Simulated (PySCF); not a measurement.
A survey of ¹⁹F NMR shifts

Method: GIAO PBE0/pcSseg-1 shieldings, GFN2-xTB geometry, in PySCF (isolated molecule, fast rotation and ring inversion assumed for equivalent nuclei, no relativistic terms, a single conformation).

Shieldings were converted by a linear fit to measured shifts: ¹⁹F (scatter 6.0 ppm rms, 7.0 ppm with the 5 outliers that the fit left out vs CFCl3, solution or neat liquid, with a term for F on sp3 carbon). Occasional misses reach two or three times the rms, and more in compound classes unlike the fitted ones.

**Question.** Give the ¹⁹F shifts of `O=C[C@H]([SiH3])CF`, `C/C(=C\F)CCO`.

**Answer.** 
| compound | environment | δ (ppm) |
| --- | --- | --- |
| O=C[C@H]([SiH3])CF | fluorine on an sp3 carbon | -227.3 |
| C/C(=C\F)CCO | vinylic fluorine | -125.3 |

**Question.** Order these by ¹⁹F shift, lowest first.
A. O=C(Cl)c1cc(F)cs1
B. C[C@@H](F)[C@H]1O[C@@H]1C
C. O[SiH2]/C=C/CF
D. N[Si@@H]([SiH3])N1CC[C@H](F)C1
E. O=C([SiH3])CCF

**Answer.** C (-228.4 ppm, fluorine on an sp3 carbon), E (-213.6 ppm, fluorine on an sp3 carbon), B (-188.4 ppm, fluorine on an sp3 carbon), D (-165.2 ppm, fluorine on an sp3 carbon), A (-125.0 ppm, aryl fluorine).

Time and hardware: 7 timed runs behind this (PBE0/pcSseg-1 NMR shielding; inputs of 11 to 22 atoms) took 29 to 90 s of wall time each (median 39 s), on one thread of Arm Neoverse N1 or Intel Xeon at 2.5 GHz (where recorded). Some hosts were shared, so the times are rough.
